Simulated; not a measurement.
```yaml
crystal:
  periodic: [false, false, false]
  atoms:
    - {symbol: Mo, position_ang: [-0.222121, -0.138582, -0.898945]}
    - {symbol: C, position_ang: [-1.062148, 0.088967, 1.055162]}
    - {symbol: C, position_ang: [-0.232324, 1.016061, 1.034666]}
    - {symbol: C, position_ang: [1.084573, 0.422642, 1.233180]}
    - {symbol: C, position_ang: [0.711490, -0.975890, 1.135869]}
    - {symbol: C, position_ang: [-0.658775, -1.129316, 1.144950]}
    - {symbol: H, position_ang: [-2.473529, 0.272789, 1.267429]}
    - {symbol: H, position_ang: [-0.563395, 2.246554, 1.027390]}
    - {symbol: H, position_ang: [1.944492, 0.813601, 0.937266]}
    - {symbol: H, position_ang: [1.374436, -1.901481, 1.107723]}
    - {symbol: H, position_ang: [-1.229055, -2.137376, 1.081015]}
    - {symbol: N, position_ang: [1.635978, -0.156528, -1.979389]}
    - {symbol: O, position_ang: [2.555266, 0.124404, -2.213064]}
    - {symbol: N, position_ang: [-0.749366, 1.144338, -1.882774]}
    - {symbol: O, position_ang: [-1.336967, 2.257677, -2.189450]}
    - {symbol: F, position_ang: [-0.967097, -1.724932, -1.524709]}
basis:
  gaussian: {orbitals: def2-TZVPP, fitting: {mean_field: def2-universal-jkfit}}
hamiltonian: {xc: {name: HF}, pseudopotentials: {relativity: none}}
scf: {omitted_lower_state_checks: [starts]}
```

```sh
$ dft run in.yaml --threads 2 --pin off --events-out ev --progress --plain --max-ram 22528MiB --backend cuda --devices 0, --max-vram 18GiB
```

Shortened log:

```
Functional definition: HF
1105 factors; integrals over basis functions are off by at most 1.6e0 eV
mean field evaluation 1: about -16796.0602 eV, gradient 6.9e1 eV
mean field evaluation 2: about -16796.5994 eV, gradient 7.3e1 eV
mean field evaluation 4: about -16806.9849 eV, gradient 1.3e1 eV
mean field evaluation 8: about -16807.4507 eV, gradient 8.0e-1 eV
mean field -16807.47040657 eV, -617.6631449287 hartree, gradient 1.7e-5 eV, S^2 0.000000; 0 other end points of the search recorded, 0 dependent functions left out
reference -16807.47040657 eV, -617.6631449287 hartree; 44, 44 occupied and 392, 392 virtual orbitals, 1105 factors
Total energy: -16807.47040657 eV, -617.6631449287 hartree
Checks for a lower state left out: starts
```

It took 1.9 s on 2 threads of AMD EPYC 7R13 on a shared host and a share (18 GiB) of an NVIDIA H100 80GB HBM3, peak host memory 0.85 GiB.

In the def2 sets Mo takes a core potential; there is no spin–orbit coupling. The restricted singlet is unstable towards broken spin symmetry in Hartree–Fock (as tested in another run); at RHF/def2-TZVPP this wasn't settled.
